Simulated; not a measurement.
The numbers below are computed, except where a source is named.
All-electron atom: Rg in [Hg] 5f14 6p5 6d10 7s1 7d1 (a chosen configuration; the ground configuration is not known).

Code: a radial shooting solver on a logarithmic mesh with Libxc functionals. Model: scalar-relativistic Kohn-Sham, revPBE, spin-polarised, spherical densities, point nucleus; open shells are filled with parallel spins first (spin-orbit coupling, left out, can overturn this in heavy ions).

Energy parts (eV):
part                       energy
total                 -1249625.86
kinetic                1671143.96
electron-nucleus      -3347090.44
Hartree                 444649.90
exchange-correlation    -18329.28

Orbitals (lengths in bohr, moments of r in powers of bohr; r(90%) holds 90 % of the orbital's charge):
| orbital | occ. | eigenvalue (eV) | r(90%) | <r^2> | <1/r> | <r^4> |
|---|---|---|---|---|---|---|
| 1s up | 1 | -188966.5 | 0.0189 | 0.0001430 | 187.6 | 6.430e-08 |
| 1s down | 1 | -188966.4 | 0.0189 | 0.0001430 | 187.6 | 6.430e-08 |
| 2s up | 1 | -38313.43 | 0.0659 | 0.002086 | 44.09 | 7.884e-06 |
| 2s down | 1 | -38313.37 | 0.0659 | 0.002086 | 44.09 | 7.884e-06 |
| 2p up | 3 | -28734.47 | 0.0692 | 0.002181 | 30.98 | 9.648e-06 |
| 2p down | 3 | -28734.39 | 0.0692 | 0.002181 | 30.98 | 9.648e-06 |
| 3s up | 1 | -10235.92 | 0.161 | 0.01361 | 15.64 | 0.0002819 |
| 3s down | 1 | -10235.86 | 0.161 | 0.01361 | 15.64 | 0.0002819 |
| 3p up | 3 | -7683.147 | 0.178 | 0.01640 | 12.12 | 0.0004215 |
| 3p down | 3 | -7683.086 | 0.178 | 0.01640 | 12.12 | 0.0004215 |
| 3d up | 5 | -6151.419 | 0.169 | 0.01400 | 10.92 | 0.0003396 |
| 3d down | 5 | -6151.360 | 0.169 | 0.01400 | 10.92 | 0.0003396 |
| 4s up | 1 | -2909.040 | 0.332 | 0.06091 | 6.814 | 0.005284 |
| 4s down | 1 | -2908.950 | 0.332 | 0.06091 | 6.814 | 0.005284 |
| 4p up | 3 | -2085.345 | 0.376 | 0.07746 | 5.502 | 0.008660 |
| 4p down | 3 | -2085.253 | 0.376 | 0.07746 | 5.502 | 0.008659 |
| 4d up | 5 | -1502.356 | 0.397 | 0.08357 | 4.923 | 0.01055 |
| 4d down | 5 | -1502.256 | 0.397 | 0.08357 | 4.923 | 0.01055 |
| 4f up | 7 | -956.8813 | 0.390 | 0.07579 | 4.565 | 0.009663 |
| 4f down | 7 | -956.7870 | 0.390 | 0.07578 | 4.565 | 0.009662 |
| 5s up | 1 | -749.7482 | 0.646 | 0.2361 | 3.213 | 0.07724 |
| 5s down | 1 | -749.5673 | 0.646 | 0.2361 | 3.213 | 0.07724 |
| 5p up | 3 | -477.5401 | 0.754 | 0.3189 | 2.611 | 0.1430 |
| 5p down | 3 | -477.3797 | 0.754 | 0.3188 | 2.611 | 0.1429 |
| 5d up | 5 | -266.5173 | 0.868 | 0.4112 | 2.227 | 0.2477 |
| 5d down | 5 | -266.3088 | 0.867 | 0.4108 | 2.228 | 0.2470 |
| 5f up | 7 | -73.2455 | 1.10 | 0.6183 | 1.781 | 0.6458 |
| 5f down | 7 | -72.8650 | 1.10 | 0.6160 | 1.784 | 0.6403 |
| 6s up | 1 | -137.4224 | 1.33 | 0.9929 | 1.450 | 1.383 |
| 6s down | 1 | -136.6662 | 1.33 | 0.9913 | 1.452 | 1.379 |
| 6p up | 3 | -65.5125 | 1.70 | 1.586 | 1.104 | 3.662 |
| 6p down | 2 | -64.6039 | 1.70 | 1.585 | 1.105 | 3.658 |
| 6d up | 5 | -14.2848 | 2.61 | 3.474 | 0.7450 | 20.72 |
| 6d down | 5 | -13.3750 | 2.62 | 3.501 | 0.7438 | 21.33 |
| 7s up | 1 | -14.8052 | 3.42 | 6.281 | 0.5382 | 59.73 |
| 7s down | 0 | -13.9657 | 3.46 | 6.400 | 0.5351 | 62.99 |
| 7d up | 1 | -0.8110 | 14.6 | 114.1 | 0.1148 | 19870 |

The highest occupied level is 7d up at -0.811 eV. The configuration is held as typed, so some empty levels lie below it. The density falls to 0.001 e/bohr^3 at r = 4.07 bohr.

Timing: the run behind this took 0.75 s on one thread of Arm Neoverse N1. The host was shared with other jobs.
